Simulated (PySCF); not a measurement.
C3H8BFO. Atoms are numbered in the order given.

```xyz
14

C      2.4509     0.2521     0.1291
O      1.2414    -0.4199     0.3548
B      0.0193     0.0321    -0.0151
C     -0.2394     1.3926    -0.7616
C     -1.1608    -0.9532     0.3745
F     -2.4061    -0.4843     0.0053
H      2.3137     1.2006    -0.4132
H      3.1234    -0.3942    -0.4562
H      2.9371     0.4653     1.0940
H      0.2755     1.4196    -1.7373
H     -1.3132     1.5414    -0.9371
H      0.1398     2.2525    -0.1837
H     -0.9971    -1.9415    -0.0965
H     -1.1564    -1.1350     1.4664
```

Coordinates come from a PBE0-D3(BJ)/def2-SVP optimisation. The geometry has at least one imaginary mode, so it is a saddle point at that level. This is a generated structure with no PubChem entry under its InChIKey; it may be hypothetical. The values are those of a single conformer.

Vertical ionisation energy (IE) and electron affinity (EA) in eV. Rows of orbital energies are one-electron estimates. Where ΔSCF, EOM or ADC give a negative EA the extra electron is unbound and the value depends on the basis.

```
level                                              IE     EA
-----------------------------------------------  ----  -----
−ε(HOMO), −ε(LUMO), CAM-B3LYP/def2-TZVP (PySCF)  9.57  -1.37
−ε(HOMO), −ε(LUMO), PBE/def2-TZVP (PySCF)           …      …
```

**Question.** Some entries are withheld; supply them. (The exact figures need the calculation; the answer reports its results.)

**Answer.** 
- −ε(HOMO), −ε(LUMO), PBE/def2-TZVP (PySCF), IE: 6.57
- −ε(HOMO), −ε(LUMO), PBE/def2-TZVP (PySCF), EA: 0.74
